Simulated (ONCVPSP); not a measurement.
**actinium: one change to an ONCV potential, before and after**

| Item | Value |
| --- | --- |
| Element | Ac (Z = 89) |
| Generator | ONCVPSP 4.0.1 |
| Type | optimised norm-conserving Vanderbilt (ONCV) |
| Functional | LDA (Perdew-Zunger) |
| Relativity | scalar-relativistic |
| Frozen core | [Xe] 4f14 5d10 |
| Valence charge | 11 |
| Reference configuration | 6s2 6p6 6d1 7s1.5 (charge +0.5) |
| Partial waves | 6s+7s: rc 3.10 bohr, ncon 4, nbas 8, qcut 3 1/bohr, 2 projectors; 6p: rc 2.00 bohr, ncon 4, nbas 8, qcut 4.2 1/bohr, 2 projectors, debl 0.8 Ha; 6d: rc 4.00 bohr, ncon 4, nbas 9, qcut 3.2 1/bohr, 2 projectors, debl 0.4 Ha; f scattering state at 0.18 Ha: rc 3.75 bohr, ncon 4, nbas 7, qcut 2.9 1/bohr, 3 projectors, debl 0.9 Ha |
| Local potential | polynomial inside 1.25 bohr (lpopt 5, dvloc0 0 Ha) |
| Core correction | none |

In the p channel the program set the typed energies aside and used -0.846, 0.250 Ha. In the f channel the program set the typed energies aside and used -0.104, 0.796, 1.696 Ha.

Change: f: debl 0.4. In the p channel the program set the typed energies aside and used -0.846, 0.250 Ha. In the f channel the program set the typed energies aside and used -0.104, 0.296, 0.696 Ha.

Cutoffs: the cutoffs (Ha) at which the residual kinetic energy of the hardest occupied pseudo-wave falls to 1 and 0.1 mHa per electron; they do not see the model core or the augmentation charge, which bear on the density cutoff. Errors are all-electron minus pseudo energies relative to the spin-unpolarised reference configuration.

Task: How do hardness, ghosts and transferability respond?

Result: The potential gets neither clearly harder nor softer (16 Ha and 47 Ha → 16 Ha and 47 Ha); the bound ghosts move from p, s to f, p, s; the lowest positive-energy flag moves from d at 90.5 eV to f at 43.7 eV; the errors of the 4 common tests hardly move.

```csv
quantity,base,changed
"cutoff, loose",16 Ha,16 Ha
"cutoff, tight",47 Ha,47 Ha
bound ghosts,"s, p","s, f, p"
GHOST(+) flags under 300 eV,d at 90.5 eV,"f at 43.7 eV, d at 90.5 eV"
"error for 6s2 6p6 6d1 7s2, meV [ΔE -2.62 eV]",+0.4,+0.4
"error for 6s2 6p6 6d1 7s1, meV [ΔE 3.83 eV]",-1.6,-1.6
"error for 6s2 6p6 6d1 7s0, meV [ΔE 15.36 eV]",-12,-12
"error for 6s2 6p6 6d1 7s1 7p1, meV [ΔE 0.30 eV]",0.0,0.0
s: phases at 3.15 bohr within 0.05 rad from the reference energy up to (Ha; the scan ends near 5),1.5,1.5
p: phases at 2.03 bohr within 0.05 rad from the reference energy up to (Ha; the scan ends near 5),3.7,3.7
d: phases at 4.06 bohr within 0.05 rad from the reference energy up to (Ha; the scan ends near 5),2.2,2.2
f: phases at 3.80 bohr within 0.05 rad from the reference energy up to (Ha; the scan ends near 5),1.9,1.3
```

 A true bound ghost makes a file unfit for plane-wave use even where its test errors are small: the radial tests pick states by their node count and pass the ghost by.

Timing: of two timed runs behind this, the shorter took 4.9 s of wall time and the longer 5 s, on one thread (processor not recorded).
